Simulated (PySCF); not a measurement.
## Identify the compound

Molecular formula: C5H13NSi. Simulated spectra:

1H NMR (300 MHz, computed): δ 8.77 (m, 1H), 8.74 (m, 1H), 4.86 (s, 2H), 1.06 (s, 9H).

13C{1H} NMR (computed): δ 172.0 (CH2), 28.5 (CH3), 21.5 (C).

All values are calculated (PySCF): NMR shieldings at PBE0/pcSseg-1/GIAO, geometry: GFN2-xTB. In vacuum, a single conformation, averaged over atoms made equivalent by symmetry, fast rotation or ring inversion, no relativistic terms.

δ = σ(ref) − σ, references computed at the same level: 1H (σ = 31.72 ppm), 13C (σ = 186.93 ppm) against TMS.

Q: Which of these isomers gave the spectra?
A. C[C@H]1C[C@@H](N[SiH3])C1
B. C=N[SiH2]C(C)(C)C
C. CN[Si@H]1C[C@@H](C)C1
D. CC[C@H]1C[Si@@H](N)C1
E. C=CC[SiH2]N(C)C

A: B. 

1. Rings plus π bonds: 1 (no ring in the answer).
2. 3 carbon signals for 5 carbons: some carbons are equivalent by symmetry or fast rotation.
3. Carbon types of the structure: 1 × C, 1 × CH2, 3 × CH3, leaving 2 H on heteroatoms.
4. δC 172.0: C=N carbon.
5. δC 28.5: methyl carbon; aliphatic region, no heteroatom directly attached.
6. δC 21.5: fully substituted sp3 carbon bonded to Si.
7. δH 8.77, 8.74: hydrogen on a C=N carbon.
8. δH 1.06: hydrogen on a methyl carbon.

The others: CN[Si@H]1C[C@@H](C)C1 would give 4 carbon signals, not 3; C=CC[SiH2]N(C)C would give 4 carbon signals, not 3; CC[C@H]1C[Si@@H](N)C1 would give 4 carbon signals, not 3; C[C@H]1C[C@@H](N[SiH3])C1 would give 4 carbon signals, not 3.

Shifts are as computed. Against solution values, carbons near 30 ppm lie about +3 ppm off and those near 130 ppm about +5 ppm. Of 1211 compounds with measured shifts, 218 miss one by over three times the rms of a fit or turn the order of signals round; such compounds aren't used in these exercises. Multiplicities follow the n + 1 count of equivalent neighbours, as no J values were calculated; m marks all less simple cases, F and P coupling included.

Time and hardware: 5 timed runs behind this (PBE0/pcSseg-1 NMR shielding; inputs of 20 atoms) needed 34 s to 1.8 min of wall time each (median 54 s), on one thread of various Arm Neoverse and Intel Xeon processors (where recorded). Some hosts were shared with other jobs.
